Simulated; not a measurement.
Hydrogen shift through a shuttle

Start structure (CH₆O₂Si, closed shell), relaxed at PBE0-D4/def2-TZVP:

```
10
angstrom
H 0.9066 1.0157 1.3438
Si 1.1071 0.3546 0.0369
C 0.2077 -1.3690 -0.0331
H 0.8756 -2.2611 -0.0472
O -0.9857 -1.5603 -0.0664
H -1.7666 0.1055 0.1438
O -1.6246 1.0555 0.2931
H 2.5426 -0.0352 -0.0817
H 0.7633 1.1932 -1.1334
H -2.0259 1.5012 -0.4558
```

The step: CH₄OSi ([O][CH][SiH3]) + H₂O → CH₄OSi ([OH][CH][SiH2]) + H₂O; bonds formed: H1–O7, O5–H6; bonds broken: H1–Si2, H6–O7. Program: an electronic-structure code. Basis: def2-TZVPP and def2-QZVPP. Cores are frozen in the correlated methods. Extrapolation: Hartree–Fock as exp(−7.88 √X), correlation as X^−2.97. Energies below are by CCSD(T) at an estimated basis limit (MP2 extrapolated from triple and quadruple zeta, plus CCSD(T) − MP2 in triple zeta).

(1) What are the electronic barrier and the energy of the step, from the start structure to the end structure? (Judge from chemistry; the value comes from the calculation.)

No T1 diagnostic of these runs exceeds 0.018. The restricted Hartree–Fock reference is unstable towards an unrestricted one at one or more of these structures. A large double-excitation amplitude points to some diradical character; no triplet was computed.

Results:

(1) By the calculation: Barrier 189.5 kJ/mol; step energy 89.3 kJ/mol (uphill); reverse barrier, their difference, 100.2 kJ/mol. Barrier and step energy count from the start structure, the reverse barrier from the end structure.

The saddle point: One imaginary mode of 1162i cm⁻¹.
```csv
pair,start (Å),saddle (Å),end (Å)
H1–O7,2.74,1.14,0.96
O5–H6,1.85,1.30,0.98
H1–Si2,1.48,1.92,3.89
H6–O7,0.97,1.14,1.74
```

Zero-point energy (harmonic, PBE0-D4): ZPE is 177.3 kJ/mol at the start and 168.9 kJ/mol at the saddle, so the barrier goes from 189.5 to 181.0 kJ/mol.

Labels in which every atom is bracketed show which atoms are joined, not bond orders.

For scale, one of the runs: CCSD(T)/def2-TZVPP, 219 basis functions, launched by `dft run in.yaml --threads 4 --pin off --events-out ev --progress --plain --max-ram 9574MiB`. Hardware: 4 CPU threads of an Arm Neoverse V2, shared host. Wall time 62 s; peak host memory 3.4 GiB.
